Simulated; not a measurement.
A structure relaxed at PBE0-D4/def2-TZVP, charge 0, multiplicity 1:

Cartesian coordinates in Å:
```
C -0.203 3.224 -0.404
Ge -0.990 2.197 1.051
C -0.569 0.351 0.802
C -0.302 -0.821 0.626
Si 0.148 -2.564 0.356
C 1.182 -2.749 -1.167
F -1.200 -3.410 0.182
H -0.434 4.283 -0.285
H -0.601 2.880 -1.359
H 0.880 3.096 -0.406
H -0.421 2.623 2.414
H -2.521 2.322 1.068
H 0.834 -3.079 1.565
H 2.112 -2.186 -1.060
H 1.433 -3.798 -1.341
H 0.651 -2.368 -2.043
```

Q: Give its formula and SMILES.

A: C4H9FGeSi, `[CH3][GeH2][C]#C[SiH](C)F`.

Q: Point group (tolerance 0.08 Å, 0.16 Å for H)?

A: C1.

Q: Summarise the bond lengths by kind.

A: 2 × C–Ge 1.910 to 1.947 Å; 6 × C–H 1.090 to 1.093 Å; 2 × Ge–H 1.536 to 1.537 Å; 1 × C–C 1.214 Å; 2 × C–Si 1.821 to 1.850 Å; 1 × F–Si 1.601 Å; 1 × H–Si 1.482 Å.

Results of the Gaussian-basis code of the program.

Wall times of runs on this molecule (16 atoms): PBE0-D4/def2-TZVP relaxation, 36 s; PBE0-D4/def2-TZVP vibrational analysis, 5.2 min. They ran on one NVIDIA H100 GPU, with 3 threads (processor not recorded). Some GPUs were shared, and the program was a development build.
